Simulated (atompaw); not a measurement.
## LDA (PW92) PAW (atompaw) dataset for technetium, scalar-relativistic all-electron reference.

The input file (atompaw 4.2.0.5):

```
Tc 43
LDA-PW scalarrelativistic loggrid 1500 logderivrange -7 5 301
5 5 4 0 0 0
5 1 0
4 2 5
0 0 0
c
c
c
v
v
c
c
v
v
c
v
3
2.25 2.10 2.00 1.55
n
n
y
0.2
n
y
0.05
n
bloechl besselshape
4 0 troulliermartins
PWSCFOUT
UPFDX 0.0125d0 UPFXMIN -7.d0 UPFZMESH 43.d0
END
```

Command:

```bash
atompaw < Tc.input > Tc.log
```

Output (summary file):

```
Completed calculations for Tc (AE)

 Exchange-correlation type: LDA, Perdew-Wang correlation

 Radial integration grid is logarithmic
 r0 =   2.0011262E-04 h =   8.6048428E-03   n =      1500 rmax =   8.0000000E+01

 Scalar relativistic calculation

 AEatom converged in  32 iterations
   nz     =  43.00
   delta  =       1.346274893360E-17

 All Electron Orbital energies:
  n  l      occupancy      energy
  1  0      2.0000000E+00 -1.5317426E+03
  2  0      2.0000000E+00 -2.1859031E+02
  3  0      2.0000000E+00 -3.8032680E+01
  4  0      2.0000000E+00 -5.3941522E+00
  5  0      2.0000000E+00 -3.8654025E-01
  2  1      6.0000000E+00 -1.9577911E+02
  3  1      6.0000000E+00 -3.0545135E+01
  4  1      6.0000000E+00 -3.3368929E+00
  5  1      0.0000000E+00 -1.1179286E-01
  3  2      1.0000000E+01 -1.8387798E+01
  4  2      5.0000000E+00 -5.0065054E-01

 Total energy
   Total                    :    -8562.51729882306608

 ---
 Completed calculations for Tc (SC)

 Exchange-correlation type: LDA, Perdew-Wang correlation

 Radial integration grid is logarithmic
 r0 =   2.0011262E-04 h =   8.6048428E-03   n =      1500 rmax =   8.0000000E+01

 Scalar relativistic calculation

 SCatom converged in   3 iterations
   nz     =  43.00
   delta  =       6.955010498300E-17

 Valence Electron Orbital energies:
  n  l      occupancy      energy
   4  0      2.0000000E+00 -5.3941522E+00
   5  0      2.0000000E+00 -3.8654025E-01
   4  1      6.0000000E+00 -3.3368929E+00
   5  1      0.0000000E+00 -1.1179286E-01
   4  2      5.0000000E+00 -5.0065054E-01

 Total energy
   Total                    :    -8562.51729881899701
   Valence                  :     -386.69594221944851

 PAW parameters:
       lmax =            3
         rc =    2.2500004942791465
        irc =         1085
   rc_shape =    2.1003108452432668
    rc_vloc =    2.0118545383186186
    rc_core =    1.5540778889424909
   Vloc: Norm-conserving Troullier-Martins with l= 4;e=   0.0000E+00
   Projector type: Bloechl + Gram-Schmidt ortho.
   Bessel compensation charge shape zeroed at   2.1003E+00

 Number of basis functions     7
 No.   n  nodes  l      Energy         Cp coeff         Occ
  1    4    3    0   -0.5394152E+01 -0.3743739E+01  0.2000000E+01
  2    5    4    0   -0.3865403E+00 -0.6902455E+01  0.2000000E+01
  3    4    2    1   -0.3336893E+01 -0.7393542E+00  0.6000000E+01
  4    5    3    1   -0.1117929E+00 -0.1510989E+01  0.0000000E+00
  5    4    1    2   -0.5006505E+00  0.8250215E+00  0.5000000E+01
  6  999    2    2    0.2000000E+00  0.1069242E+01  0.0000000E+00
  7  999    0    3    0.5000000E-01  0.9745757E+00  0.0000000E+00

 Eigenvalues of overlap operator (in the basis of projectors):
    1        2.89228183E-03
    2        3.10196970E-01
    3        8.72249255E-01
    4        2.83662769E+00
    5        4.07418237E+00
    6        1.03823791E+01
    7        1.38163589E+01

 Orbital leakage outside PAW augmentation regions
   orb  is_core?  %out_of_sphere
   1 0    T           0.00
   2 0    T           0.00
   3 0    T           0.00
   4 0    F           0.59
   5 0    F          81.53
   2 1    T           0.00
   3 1    T           0.00
   4 1    F           1.98
   5 1    F          94.45
   3 2    T           0.00
   4 2    F          21.20

 Summary of PAW energies
   Total valence energy     :   -386.69594472836650
   Smooth energy            :     34.62661658005965
   One center               :   -421.32256130842615
   Smooth kinetic           :     58.04559748616096
   Vloc energy              :    -17.13032543898790
   Smooth exch-corr         :    -20.98170568026963
   One-center xc            :   -226.66318779310154
```

The run took about 6.5 s on one core of a shared server CPU.
